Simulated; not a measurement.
At LIX, configuration [Ar] 3d9.

Calculated with a radial shooting solver on a logarithmic mesh with Libxc functionals: scalar-relativistic Kohn-Sham, PBEsol, spin-polarised, spherical densities, finite nucleus; open shells are filled with parallel spins first (spin-orbit coupling, left out, can overturn this in heavy ions); Fermi nuclear charge, rms radius 5.5391 fm.

Energy parts (hartree):
part                       energy
total                 -19968.0010
kinetic                23138.1594
electron-nucleus      -45934.0087
Hartree                 3097.6068
exchange-correlation    -269.7585

Orbitals (lengths in bohr, moments of r in powers of bohr; r(90%) holds 90 % of the orbital's charge):
| orbital | occ. | eigenvalue (hartree) | r(90%) |
|---|---|---|---|
| 1s up | 1 | -3653.828 | 0.0281 |
| 1s down | 1 | -3653.824 | 0.0281 |
| 2s up | 1 | -767.9413 | 0.0998 |
| 2s down | 1 | -767.7632 | 0.0998 |
| 2p up | 3 | -673.1301 | 0.0957 |
| 2p down | 3 | -672.9811 | 0.0957 |
| 3s up | 1 | -276.9056 | 0.237 |
| 3s down | 1 | -276.7000 | 0.237 |
| 3p up | 3 | -249.6698 | 0.243 |
| 3p down | 3 | -249.4671 | 0.243 |
| 3d up | 5 | -224.8003 | 0.225 |
| 3d down | 4 | -224.5493 | 0.225 |

The highest occupied level is 3d down at -6110.3 eV. The electron density at the nucleus is 3.776e+06 e/bohr^3 (large components only). The spin density at the nucleus is -37.56 e/bohr^3 (1s -6.75, 2s -84.85, 3s 54.05). The density falls to 0.001 e/bohr^3 at r = 0.55 bohr. For comparison, the ionisation energy in NIST's Atomic Spectra Database is 6122 eV (theoretical). In exact Kohn-Sham theory the highest level is minus the ionisation energy, but local and semilocal functionals leave it too shallow, through self-interaction and a potential that decays too fast; potentials with the right tail come closer. Summed over all electrons, <r^2> = 0.5051 bohr^2, which gives a Langevin (diamagnetic) susceptibility term of -0.4 x 10^-6 cm^3/mol. Spin moment in Bohr magnetons: 1.

Run time: the calculation behind this took 0.19 s (wall time) on one thread (processor not recorded).
